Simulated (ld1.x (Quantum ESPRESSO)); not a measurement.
## Os: TM pseudisation with PBEsol, scalar-relativistic reference atom.

* Element: osmium (Os)
* Generator: ld1.x (Quantum ESPRESSO) 7.5
* Type: norm-conserving Troullier–Martins (Kleinman–Bylander form)
* Functional: PBEsol
* Relativity: scalar-relativistic
* Frozen core: [Kr] 4d10 4f14 5s2
* Valence charge: 14
* Reference configuration: 5p6 5d6 6s1.75 6p0.25
* Partial waves: 6s (bound): rc 2.05 bohr; 5p (bound): rc 1.50 bohr; 5d (bound): rc 1.95 bohr
* Local potential: the d channel
* Core correction: a·sin(br)/r model core, default radius (core density twice the valence density)

Occupied shells without a wave of their own: 6p. They enter only through the test configuration that unscreens the potential, and ld1.x also counts them in the model core charge.

Problem. Estimate the cutoffs (Ry, on a coarse ladder) from which the occupation-weighted sum of valence levels, in a spherical-Bessel basis at the reference potential, stays within 10 and 1 mRy of its value at 400 Ry.

Solution. 60 Ry and 100 Ry.

Problem. What does a ghost test show?

Solution. Ghost state, extra bound levels that the all-electron valence spectrum of the same l lacks: s at -51.9 eV. A true bound ghost makes a file unfit for plane-wave use.

Problem. Which valence shell sets the plane-wave cutoff?

Solution. 5p: its level needs 90 Ry to come within 1 mRy, against 50 Ry for 6p.

Problem. Tests: 5p6 5d6 6s2 6p0; 5p6 5d6 6s1 6p0; 5p6 5d6 6s0 6p0; 5p6 5d5 6s0 6p0; 5p6 5d6 6s0 6p2; 5p6 5d7 6s1 6p0; 5p6 5d6 6s0 6p1. Which has the largest error in its energy relative to the reference configuration, and how large is it?

Solution. 5p6 5d6 6s0 6p2, with -329 meV (all-electron minus pseudo) on +9.30 eV.

ld1.x takes every shell without a wave as core, so the model core holds the 6p electrons as well and exchange and correlation see them twice. This cancels in the reference configuration, but the file is broken for other ones, and its errors say nothing about a proper core correction.

Time and hardware: the run behind this took 2 s of wall time on one thread (processor not recorded).
